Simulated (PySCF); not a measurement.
Screening by computed properties: pick the candidate that meets the target.

Species are written as SMILES; each is one conformer at its optimised geometry, gas phase, non-relativistic unless stated; the electronic structure was computed with PySCF and density fitting.

The conformers computed, where there is a choice (atom-mapped SMILES and torsion angles):
- `[OH:1][CH2:2][C:3]([F:4])([F:5])[SiH2:6][F:7]`: O1–C2–C3–F4 95°, C2–C3–Si6–F7 -51°, H–O1–C2–C3 164°
- `[CH2:1]=[C:2]1[SiH2:3][C@@H:4]1[CH2:5][F:6]`: Si3–C4–C5–F6 75°
- `[CH2:1]=[C:2]([CH3:3])[C@H:4]1[O:5][CH2:6][SiH2:7]1`: C1–C2–C4–O5 148°
- `[H]/[N:6]=[CH:5]\[SiH2:4][CH:2]([CH3:1])[CH3:3]`: C1–C2–Si4–C5 -62°, C2–Si4–C5–N6 116°
- `[CH2:1]=[N:2][CH2:3][Si@@H:4]([Cl:5])/[CH:6]=[CH:7]/[C:8]#[N:9]`: C1–N2–C3–Si4 -110°, N2–C3–Si4–Cl5 -174°, C3–Si4–C6–C7 24°
- `[F:1][SiH2:2][O:3][CH2:4][CH:5]([F:6])[F:7]`: F1–Si2–O3–C4 60°, Si2–O3–C4–C5 167°, O3–C4–C5–F6 159°
- `[CH2:1]=[C:2]1[C@@H:3]([CH2:4][SiH3:5])[C@H:6]1[OH:7]`: C2–C3–C4–Si5 144°, H–O7–C6–C3 44°
- `[CH2:1]=[CH:2][C@@H:3]([CH:4]=[O:5])[CH2:6][SiH3:7]`: C1–C2–C3–C4 111°, C2–C3–C4–O5 120°, C2–C3–C6–Si7 171°

Problem. Wanted: HOMO energy above -8.5 eV (CAM-B3LYP/def2-SVPD) and static isotropic polarisability above 86 au (CAM-B3LYP/def2-SVPD), at GFN2-xTB geometries. Which candidate meets both?
A. `C=NC[Si@@H](Cl)/C=C/C#N`
B. `C(F)(CO)(F)[SiH2]F`
C. `[H]/N=C\[SiH2]C(C)C`
D. `C=C1[SiH2][C@@H]1CF`
E. `C=C(C)[C@H]1OC[SiH2]1`

Solution. E. Computed values:
```
                species  HOMO energy  static isotropic polarisability
     C(F)(CO)(F)[SiH2]F    -10.09 eV                          55.6 au
C=NC[Si@@H](Cl)/C=C/C#N     -9.32 eV                         112.3 au
    C=C1[SiH2][C@@H]1CF     -8.62 eV                          77.1 au
    [H]/N=C\[SiH2]C(C)C     -8.34 eV                          83.1 au
  C=C(C)[C@H]1OC[SiH2]1     -8.06 eV                          89.1 au
```

Problem. Wanted: lowest singlet excitation above 8 eV (TDDFT CAM-B3LYP/def2-SVPD) and lowest triplet excitation (Tamm–Dancoff) above 6 eV (TDA CAM-B3LYP/def2-SVPD), at GFN2-xTB geometries. Which candidate meets both?
A. `F[SiH2]OCC(F)F`
B. `C=NC[Si@@H](Cl)/C=C/C#N`
C. `C=C1[SiH2][C@@H]1CF`
D. `C=C1[C@@H](C[SiH3])[C@H]1O`
E. `OCC(F)(F)[SiH2]F`
F. `[H]/N=C\[SiH2]C(C)C`

Solution. A. Computed values:
```csv
species,lowest singlet excitation,lowest triplet excitation (Tamm–Dancoff)
[H]/N=C\[SiH2]C(C)C,4.27 eV,3.45 eV
C=NC[Si@@H](Cl)/C=C/C#N,4.93 eV,3.56 eV
C=C1[SiH2][C@@H]1CF,5.20 eV,4.15 eV
C=C1[C@@H](C[SiH3])[C@H]1O,5.65 eV,4.32 eV
OCC(F)(F)[SiH2]F,7.29 eV,6.81 eV
F[SiH2]OCC(F)F,8.24 eV,7.81 eV
```

Problem. Wanted: HOMO–LUMO gap between 8.6 eV and 9 eV (CAM-B3LYP/def2-SVPD) and dipole moment above 1.6 D (CAM-B3LYP/def2-SVPD), at GFN2-xTB geometries. Which candidate meets both?
A. `C(=O)[C@H](C=C)C[SiH3]`
B. `F[SiH2]OCC(F)F`
C. `C=C1[SiH2][C@@H]1CF`
D. `C=NC[Si@@H](Cl)/C=C/C#N`
E. `OCC(F)(F)[SiH2]F`

Solution. A. Computed values:
| species | HOMO–LUMO gap | dipole moment |
| --- | --- | --- |
| C=NC[Si@@H](Cl)/C=C/C#N | 8.39 eV | 5.32 D |
| C(=O)[C@H](C=C)C[SiH3] | 8.86 eV | 2.75 D |
| C=C1[SiH2][C@@H]1CF | 9.07 eV | 1.83 D |
| OCC(F)(F)[SiH2]F | 10.68 eV | 2.45 D |
| F[SiH2]OCC(F)F | 11.70 eV | 1.30 D |

Problem. Wanted: smallest rotational constant below 0.6 GHz (GFN2-xTB) and electronic spatial extent ⟨r²⟩ about the centre of nuclear charge above 1200 bohr² (CAM-B3LYP/def2-SVPD), at GFN2-xTB geometries. Which candidate meets both?
A. `F[SiH2]OCC(F)F`
B. `C=NC[Si@@H](Cl)/C=C/C#N`
C. `C=C(C)[C@H]1OC[SiH2]1`
D. `OCC(F)(F)[SiH2]F`
E. `C=C1[C@@H](C[SiH3])[C@H]1O`

Solution. B. Computed values:
```
                   species  smallest rotational constant  electronic spatial extent ⟨r²⟩ about the centre of nuclear charge
   C=NC[Si@@H](Cl)/C=C/C#N                     0.484 GHz                                                         2164 bohr²
            F[SiH2]OCC(F)F                     0.775 GHz                                                         1303 bohr²
C=C1[C@@H](C[SiH3])[C@H]1O                     1.080 GHz                                                         1136 bohr²
     C=C(C)[C@H]1OC[SiH2]1                     1.430 GHz                                                          965 bohr²
          OCC(F)(F)[SiH2]F                     1.511 GHz                                                          848 bohr²
```

Run times: 8 timed runs behind this (TDDFT CAM-B3LYP/def2-SVPD; inputs of 12 to 17 atoms) needed 30 s to 2.1 min of wall time each (median 82 s), on one thread of various Arm Neoverse processors. The hosts were shared, so the times are rough.
